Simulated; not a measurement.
Reactions of C₂H₅BO₃ (`C=C(O)B(O)O`).

Gas-phase electronic energies from the program, PBE0-D4/def2-TZVP geometries. CCSD(T)/CBS is the MP2 limit (def2-TZVPP, def2-QZVPP) plus CCSD(T) − MP2 in def2-TZVPP, frozen cores. This one scheme is used for every species, atoms too. No spin–orbit coupling; open shells (•) take unrestricted orbitals. Spin–orbit coupling would lower the free atoms: a little for B, C, O. Bonds to Ge are less sure, by a few kJ/mol each and by 10 to 20 or more in all where they break to atoms, as the def2 sets lack core-valence functions. Scalar relativity is left out up to krypton. One conformer a species, not always the lowest.

Problem. Order these by ΔE at CCSD(T)/CBS, lowest first. (Estimate.)
A. `C=C(O)B(O)O` + `[NH2][GeH2][S]CF` → `[NH2][GeH2][B](O)O` + `C=C(O)SCF`
B. `C=C(O)B(O)O` → B• + 2 C• + 5 H• + 3 O•
C. `C=C(O)B(O)O` → `CBOC(=O)O`
D. `C=C(O)B(O)O` + `CCOBF` → `CCOB(O)O` + `C=C(O)BF`
E. `C=C(O)B(O)O` + `C=COB(O)O` → `OB(O)OB(O)O` + `C=CC(=C)O`
F. `C=C(O)B(O)O` + `NBF` → `NB(O)O` + `C=C(O)BF`
G. `C=C(O)B(O)O` + H–F → `C=C(O)F` + `OBO`
H. `C=C(O)B(O)O` → `C=COB(O)O`

Solution. E (-37.4 kcal/mol), H (-22.0 kcal/mol), D (+7.2 kcal/mol), F (+11.5 kcal/mol), G (+20.1 kcal/mol), C (+24.1 kcal/mol), A (+29.8 kcal/mol), B (+1145.0 kcal/mol).

Largest T1 diagnostic: 0.014, for `CBOC(=O)O`.

Wall-clock times of runs on species here (2 to 13 atoms): PBE0-D4/def2-TZVPP single point (16 runs), 0.15 to 7.5 s each on 2 to 4 threads, plus one NVIDIA H100 GPU for one of the runs; PBE0-D4/def2-TZVP vibrational analysis (10 runs), 1.2 s to 3.9 min each on 2 to 4 threads. They ran on various AMD EPYC, Arm Neoverse and Intel Xeon processors (where recorded). Some hosts and some GPUs were shared, and the program was a development build.
